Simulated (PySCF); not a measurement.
Level of theory: M06-2X/def2-TZVP // B3LYP-D3(BJ)/def2-SVP (PySCF). Gas-phase values, no solvent. One relaxed conformer stands for a flexible species; it need not be the lowest. Excitations are Tamm–Dancoff values on a coarser integration grid. The basis has no diffuse functions, so Rydberg states are missing or too high.

Reference species (SMILES): `[C@H](C(F)(F)F)([C@@H](C)[SiH3])C` (C–C–C–Si torsion 71°) (neutral, multiplicity 1).

* **HOMO–LUMO gap**: 10.93 eV
* **T1 excitation (TDA)**: 7.64 eV
* **S1 oscillator strength**: 0.033
* **brightest of the four lowest singlets (TDA)**: 8.92 eV

After one change: the HOMO–LUMO gap rises by 0.49 eV; the T1 excitation (TDA) goes up by 0.39 eV; the S1 oscillator strength rises by 0.054; the brightest of the four lowest singlets (TDA) decreases by 0.23 eV.

Q: Which change was made? The new species is one of these.
A. `C[C@@H](CC[SiH3])C(F)(F)F` (C–C–C–C torsion -64°, C–C–C–Si torsion -177°)
B. `CCC[C@@H]([SiH3])C(F)(F)F` (C–C–C–C torsion 176°, C–C–C–Si torsion 59°)
C. `C[C@@H]([SiH3])CCC(F)(F)F` (Si–C–C–C torsion -63°, C–C–C–C torsion -176°)
D. `CC[C@@](C)([SiH3])C(F)(F)F` (C–C–C–Si torsion 56°)

A: B, `CCC[C@@H]([SiH3])C(F)(F)F` (C–C–C–C torsion 176°, C–C–C–Si torsion 59°)
